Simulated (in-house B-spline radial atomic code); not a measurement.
# The lawrencium ion Lr⁸⁺: [Rn] (5f5/2)6 (5f7/2)3

Level of theory: Dirac-Hartree-Fock, average of the jj configuration, Fermi nucleus of rms radius 5.94651 fm; calculated with a radial B-spline atomic code at the basis-set limit.

Effective charges: Z_r = [3n² - l(l+1)]/(2<r>) from the radius, Z_e = n√(-2ε) from the energy, and Slater's rules. Values are occupation-weighted means over j. An effective charge above Z reflects the relativistic contraction of the inner shells.

| shell | electrons | ε (eV) | <r> (bohr) | Z_r | Z_e | Slater |
| --- | --- | --- | --- | --- | --- | --- |
| 1s | 2 | -154320 | 0.01143 | 131.22 | 106.50 | 102.70 |
| 2s | 2 | -30470 | 0.04703 | 127.58 | 94.65 | 98.85 |
| 2p | 6 | -24934 | 0.04527 | 110.46 | 85.62 | 98.85 |
| 3s | 2 | -8157.2 | 0.1233 | 109.52 | 73.46 | 91.75 |
| 3p | 6 | -6616.4 | 0.129 | 96.89 | 66.16 | 91.75 |
| 3d | 10 | -5196.4 | 0.1203 | 87.32 | 58.63 | 81.85 |
| 4s | 2 | -2360 | 0.2654 | 90.42 | 52.68 | 75.25 |
| 4p | 6 | -1844.4 | 0.2878 | 79.92 | 46.57 | 75.25 |
| 4d | 10 | -1312.9 | 0.3004 | 69.91 | 39.29 | 63.85 |
| 4f | 14 | -831.2 | 0.2895 | 62.18 | 31.26 | 52.45 |
| 5s | 2 | -673.65 | 0.5376 | 69.75 | 35.18 | 45.35 |
| 5p | 6 | -500.98 | 0.6031 | 60.52 | 30.34 | 45.35 |
| 5d | 10 | -311.97 | 0.6939 | 49.72 | 23.94 | 31.85 |
| 6s | 2 | -202.33 | 1.111 | 48.60 | 23.14 | 17.60 |
| 6p | 6 | -149.78 | 1.298 | 40.84 | 19.91 | 17.60 |
| 5f | 9 | -148.57 | 0.8589 | 36.67 | 16.52 | 22.20 |

The least bound orbital is 6p3/2 at -140.3 eV, and it is also the most diffuse (<r> = 1.356 bohr).

For the 1s electron the small component carries 16.7 % of the norm, the zero-frequency Breit interaction raises the level by 766.3 eV, self-energy by 565.1 eV, and vacuum polarisation lowers it by 169.1 eV.

Timing: the calculation behind this took 1.9 s of wall time on one thread (processor not recorded).
